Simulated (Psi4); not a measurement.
C$_{2}$H$_{6}$N (SMILES [CH2]CN), doublet, at a GFN2-xTB geometry; Psi4 with CCSD/3-21G.

Starting point, a job that works:

Input for Psi4:
```
memory 2 GB

molecule mol {
0 2
C 
C  1 1.474578
N  2 1.477080 1 110.816392
H  1 1.074342 2 119.914930 3 -81.101905
H  1 1.074578 4 117.522850 2 -161.218806
H  2 1.092760 1 111.690487 4 160.132929
H  2 1.092598 6 109.047701 3 -114.868921
H  3 1.015582 2 109.851579 7 -62.818270
H  3 1.015582 8 107.615399 2 119.576566
}

set {
  basis 3-21g
  reference uhf
}

energy('ccsd')
print_variables()
```

It converges to -133.17828 Eh.

Edit:
```diff
   basis 3-21g
-  reference uhf
 }
```

Task: What does the program do after this edit?

Result: The reference was left at its restricted default for an open shell. The program stops before any SCF cycle: `Fatal Error: RHF: RHF reference is only for singlets.`.

Edit:
```diff
 molecule mol {
-0 2
+0 4
 C
```

Task: What does the program do after this edit?

Result: The multiplicity was typed as 4. The run ends without an error, but with the wrong result: -132.89465 Eh against -133.17828 Eh for the correct input (178.0 kcal/mol). Signs: <S^2> 3.77 in place of 0.76.

Edit:
```diff
 N  2 1.477080 1 110.816392
-H  1 1.074342 2 119.914930 3 -81.101905
+H  9 1.074342 2 119.914930 3 -81.101905
 H  1 1.074578 4 117.522850 2 -161.218806
```

Task: What does the program do after this edit?

Result: Row 4 of the Z-matrix refers to an atom that comes later. The program stops before any SCF cycle: `Fatal Error: Error finding defined anchor atom 9`.
